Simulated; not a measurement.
Reaction (formal exchange of groups at a B–O bond): `NBO` + `CBC` → `CB(C)BN` + H₂O

Gas-phase electronic energies from the program, PBE0-D4/def2-TZVP geometries. CBS: MP2 limit from def2 TZ/QZ plus the TZ coupled-cluster correction, frozen cores. This one scheme is used for every species. Functionals use def2-TZVPP. Each species was taken in one conformer, which may not be the lowest.

```
             level  ΔE (kJ/mol)
            PBE-D4        134.8
         r2SCAN-D4        147.3
            B2PLYP        152.4
            r2SCAN        148.9
   CCSD/def2-TZVPP        146.6
CCSD(T)/def2-TZVPP        144.0
     HF/def2-QZVPP        168.6
      HF/CBS(def2)        168.6
```

(1) What does CCSD(T)/CBS give? (An estimate is asked.)

Largest T1 diagnostic among the species: 0.012.

Results:

(1) Computed: +140.6 kJ/mol. The listed levels differ from it by -5.8, 6.7, 11.8, 8.3, 6.0, 3.4, 28.0, 28.0 kJ/mol.

From PBE to PBE0 (25 % exact exchange), in def2-TZVPP and without D4, ΔE moves by +3.9 kJ/mol. The D4 term adds −6.6 kJ/mol with B3LYP and −4.1 kJ/mol with PBE0; it sums over pairs of atoms, weighted by their polarisabilities, and B3LYP, whose exchange is more repulsive, gets the larger term.

B3LYP here is the variant with VWN-RPA as its local correlation; programs differ in this.

CCSD(T)/CBS has its own doubt, a few kJ/mol and more with outer-core shells, so smaller differences from it don't rank the levels.

Wall-clock times of runs on species here (3 to 14 atoms): PBE-D4/def2-TZVPP single point (4 runs), 0.25 to 2.5 s each on 2 to 4 threads; PBE0-D4/def2-TZVP vibrational analysis (3 runs), 0.8 to 88 s each on 2 threads. The processor was Arm Neoverse V2 (where recorded). Some hosts were shared, and the program was a development build.
